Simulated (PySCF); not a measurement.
Electric field gradients and quadrupole coupling constants

Cu(IH)Me, C4H7CuN2 (singlet state).
Structure used (PBE0-D3(BJ)/def2-SVP), in Å, numbered top down from 1:
```
atom  x, y, z in Å
Cu1    0.003    0.002   -1.524
C2     0.009   -0.014    0.396
N3    -0.136   -1.063    1.239
C4    -0.092   -0.696    2.566
C5     0.091    0.650    2.573
N6     0.147    1.028    1.249
H7    -0.263   -2.007    0.900
H8    -0.190   -1.403    3.385
H9     0.182    1.351    3.398
H10    0.277    1.975    0.918
C11   -0.010    0.029   -3.450
H12   -1.036   -0.002   -3.860
H13    0.530   -0.832   -3.887
H14    0.466    0.939   -3.859
```

Field gradients from the PBE0/pcSseg-1 (pcSseg-2 on Cu) density (PySCF, non-relativistic), principal values in atomic units, ordered |Vxx| ≤ |Vyy| ≤ |Vzz|:

| atom | Vxx | Vyy | Vzz |
| --- | --- | --- | --- |
| Cu1 | 0.7194 | 0.8299 | -1.5492 |
| N3 | 0.1858 | 0.3432 | -0.5291 |
| N6 | 0.1856 | 0.3432 | -0.5288 |

Task: Find the asymmetry η = (Vxx − Vyy)/Vzz and the couplings χ = eQV/h (234.96 MHz × Q in barn × V in au), with Q(63Cu) = −0.22 b, Q(14N) = 0.02044 b.

Result: 
```tsv
atom	environment	nucleus	η	χzz (MHz)	χxx (MHz)	χyy (MHz)
Cu1	copper bonded to 2 C	63Cu	0.07	80.08	-37.18	-42.90
N3	nitrogen bonded to 2 C and H	14N	0.30	-2.541	0.892	1.649
N6	nitrogen bonded to 2 C and H	14N	0.30	-2.540	0.892	1.648
```

Task: What is Vzz at Cu1 in SI units (1 au = 9.71736 × 10²¹ V/m²)?

Result: -1.5492 au = -15.054 × 10²¹ V/m².

Task: And the gradient at the other heavy atoms, for which no coupling is worked out here?

Result: 
| atom | environment | Vzz (au) | η |
| --- | --- | --- | --- |
| C2 | carbon bonded to Cu and 2 N | -0.582 | 0.49 |
| C4 | carbon bonded to C, N and H | -0.227 | 0.38 |
| C5 | carbon bonded to C, N and H | -0.227 | 0.38 |
| C11 | carbon bonded to Cu and 3 H | -0.190 | 0.00 |

Were the hydrogens deuterons (Q(2H) = 0.00286 b), χzz would run from 204 kHz (H12, H14 and H13) to 262 kHz (H7 and H10).

Geometry: PBE0-D3(BJ)/def2-SVP; no solvent, vibrations or thermal averaging. These gradients aren't converged with respect to the basis. Field gradients at transition-metal nuclei can change strongly with the functional.

Run time: the PBE0/pcSseg-1 Cu:pcSseg-2 NMR shielding run behind this (14 atoms in its input) needed 51 s (wall time) on one thread of Arm Neoverse V1, with a peak memory of 1 GiB. The host was shared with other jobs, which can slow a run.
